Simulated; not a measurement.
C2H5BF2O can be A, `CBC(O)(F)F`, or B, `BCOC(F)F`.

Program: an electronic-structure code. Geometries: PBE0-D4/def2-TZVP. ΔE: electronic, gas phase. CBS: MP2 limit from def2 TZ/QZ plus the TZ coupled-cluster correction, frozen cores. Functionals use def2-TZVPP. B3LYP here is the variant with VWN-RPA as its local correlation; programs differ in this. Each species was taken in one conformer, which may not be the lowest.

Problem. Which isomer does CCSD(T)/CBS put lower? Give the gap. (Estimate.)

Solution. Computed: A, by 20.8 kcal/mol.

Problem. Give E(B) − E(A) in kcal/mol with CCSD/def2-TZVPP, PBE-D4, ωB97M-V, CCSD(T)/def2-TZVPP, B3LYP, r2SCAN-D4, HF/def2-TZVPP. (Best estimate.)

Solution. The calculation gave: CCSD/def2-TZVPP 19.7, PBE-D4 22.0, ωB97M-V 20.9, CCSD(T)/def2-TZVPP 20.1, B3LYP 20.2, r2SCAN-D4 21.8, HF/def2-TZVPP 16.5. None reverses the order clearly.

Largest T1 diagnostic: 0.013.

In def2-TZVPP, CCSD(T) changes the Hartree–Fock value by +3.5 kcal/mol (the triples alone add +0.4 kcal/mol) and MP2 changes it by +4.2 kcal/mol. From PBE to PBE0 (25 % exact exchange), in def2-TZVPP and without D4, E(B) − E(A) moves by −0.9 kcal/mol.

Wall times of runs on species here (11 atoms): PBE-D4/def2-TZVPP single point (2 runs), 2 to 2.5 s each; CCSD(T)/def2-TZVPP single point (2 runs), 3.4 to 4.6 min each. They ran on 4 threads of Arm Neoverse V1 or Arm Neoverse V2. The hosts were shared, and the program was a development build.
